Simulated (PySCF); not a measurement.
Geometry:
```
atom   x (Å)   y (Å)   z (Å)
  C1  -2.726  -1.000   0.393
  C2  -1.513  -0.170   0.034
  P3  -1.882   1.348  -0.740
  C4  -0.358   2.090  -1.079
  P5   1.299   1.669  -0.822
  C6   1.301   0.128  -0.018
 Si7   3.043  -0.525   0.394
  P8   0.001  -0.915   0.477
  H9  -3.465  -0.404   0.927
 H10  -3.205  -1.385  -0.509
 H11  -2.443  -1.849   1.016
 H12  -0.469   3.054  -1.575
 H13   3.678   0.397   1.340
 H14   2.906  -1.857   0.982
 H15   3.830  -0.573  -0.841
```

[PySCF: PBE0/pcSseg-1 with gauge-including orbitals; geometry: GFN2-xTB; no relativistic terms; one computed conformer; fast rotation and ring inversion assumed for equivalent nuclei; no solvent]

Chemical shifts δ = σref − σ; ¹³C and ¹H and ²⁹Si against TMS; H3PO4 for ³¹P, all at this level.

| atoms | nucleus | count | Hirshfeld charge | δ (ppm) |
| --- | --- | --- | --- | --- |
| H12 | ¹H | 1 | 0.04 | 11.16 |
| P5 | ³¹P | 1 | 0.12 | 280.6 |
| H13/H14/H15 | ¹H | 3 | -0.07 | ? |
| H9/H10/H11 | ¹H | 3 | 0.05 | 3.52 |
| C2 | ¹³C | 1 | -0.10 | 210.2 |
| C1 | ¹³C | 1 | -0.13 | 32.3 |
| Si7 | ²⁹Si | 1 | 0.29 | -62.0 |
| C6 | ¹³C | 1 | -0.21 | ? |
| C4 | ¹³C | 1 | -0.17 | 187.3 |
| P3 | ³¹P | 1 | 0.12 | 261.2 |
| P8 | ³¹P | 1 | 0.12 | ? |

Complete the table.

## Answers


- C6: 197.3 ppm, substituted aromatic carbon
- H13/H14/H15: 5.07 ppm, hydrogen on a silicon bonded to C
- P8: 281.4 ppm, phosphorus bonded to 2 C, in a 6-membered ring

Shifts are as computed. Against solution values, carbons near 30 ppm lie about +3 ppm off and those near 130 ppm about +5 ppm. Of 1211 compounds with measured shifts, 218 miss one by over three times the rms of a fit or turn the order of signals round; such compounds aren't used in these exercises. Experimental scales use liquid or dissolved standards, which lie at an offset from isolated H3PO4.

Timing: the PBE0/pcSseg-1 NMR shielding run behind this (15 atoms in its input) took 38 s (wall time) on one thread (processor not recorded).
